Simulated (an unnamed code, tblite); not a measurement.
Cost and result up the ladder for S-phenylthianthrenium bistriflimide, `O=S(=O)([N-]S(=O)(=O)C(F)(F)F)C(F)(F)F.c1ccc([S+]2c3ccccc3Sc3ccccc32)cc1` (48 atoms). Total charge 0; singlet. Geometry: PBE-D4/def2-SVP.

```xyz
48

O     0.782   -2.053    2.130
S     0.241   -3.011    1.138
O    -0.511   -4.206    1.565
N    -0.543   -2.079    0.022
S    -1.178   -2.733   -1.337
O    -0.428   -3.888   -1.873
O    -1.545   -1.597   -2.221
C    -2.862   -3.460   -0.829
F    -3.495   -2.646    0.046
F    -2.714   -4.659   -0.273
F    -3.624   -3.568   -1.927
C     1.816   -3.693    0.279
F     2.806   -3.677    1.186
F     1.628   -4.942   -0.140
F     2.179   -2.919   -0.757
C    -3.515    1.621   -1.854
C    -2.283    2.280   -2.015
C    -1.195    1.950   -1.199
C    -1.371    0.951   -0.226
S    -0.051    0.423    0.861
C     0.401    1.994    1.665
C    -0.522    3.039    1.829
C    -0.181    4.133    2.637
C     1.072    4.180    3.269
C     1.997    3.145    3.085
C     1.666    2.033    2.286
S     2.837    0.708    2.123
C     2.642    0.312    0.401
C     3.790    0.052   -0.372
C     3.661   -0.282   -1.726
C     2.394   -0.348   -2.326
C     1.239   -0.101   -1.572
C     1.383    0.226   -0.218
C    -2.591    0.286   -0.049
C    -3.670    0.630   -0.874
H    -4.360    1.877   -2.512
H    -2.166    3.052   -2.790
H    -0.226    2.456   -1.317
H    -1.506    2.989    1.344
H    -0.905    4.950    2.775
H     1.339    5.040    3.901
H     2.992    3.190    3.553
H     4.781    0.125    0.099
H     4.564   -0.490   -2.319
H     2.291   -0.631   -3.383
H     0.240   -0.238   -2.013
H    -2.675   -0.520    0.691
H    -4.625    0.097   -0.762
```

The unnamed code on 2 threads of AMD EPYC 7R13 on a shared host and a share (18 GiB) of an NVIDIA H100 80GB HBM3; xTB runs through tblite on one thread. Times are rough, summed over both states, and most runs start from the orbitals of an earlier one. PBE0-D4/def2-SVP serves as the yardstick here, not as an exact answer. The other state is a triplet.

The xTB rows come from tblite. Single mean-field runs in def2-SVP are fitted with def2-universal-jkfit. HOMO above LUMO, or a gap near zero within one spin, warns that the state may not be the lowest or that an electron is smeared out.

xTB has no spin-polarisation term.

```
                         level  functions  wall time
                      GFN2-xTB        173          -
                      GFN1-xTB        186          -
               PBE-D4/def2-SVP        571       33 s
PBE0-D4/def2-SVP (with forces)        571       50 s
```

Q: Estimate what each level gives for the vertical triplet (eV).

A: 
```
                         level  vertical triplet (eV)  difference from PBE0-D4/def2-SVP (eV)                                  remarks
                      GFN2-xTB                   3.19                                  -0.53                                        –
                      GFN1-xTB                   3.35                                  -0.38                                        –
               PBE-D4/def2-SVP                   3.48                                  -0.24  gap within one spin near zero (triplet)
PBE0-D4/def2-SVP (with forces)                   3.72                                   0.00                                        –
```

Wall-clock times with 48 atoms in the input: PBE-D4/def2-SVP single point in the unnamed code (2 runs), 13 to 20 s each on one NVIDIA H100 GPU, with 2 threads; PBE0-D4/def2-SVP single point in the unnamed code (2 runs), 22 to 29 s each on one NVIDIA H100 GPU, with 2 threads. They ran on 2 threads of AMD EPYC 7R13, plus one NVIDIA H100 GPU. The machines and some GPUs were shared, so the times are rough. The unnamed code was a development build.
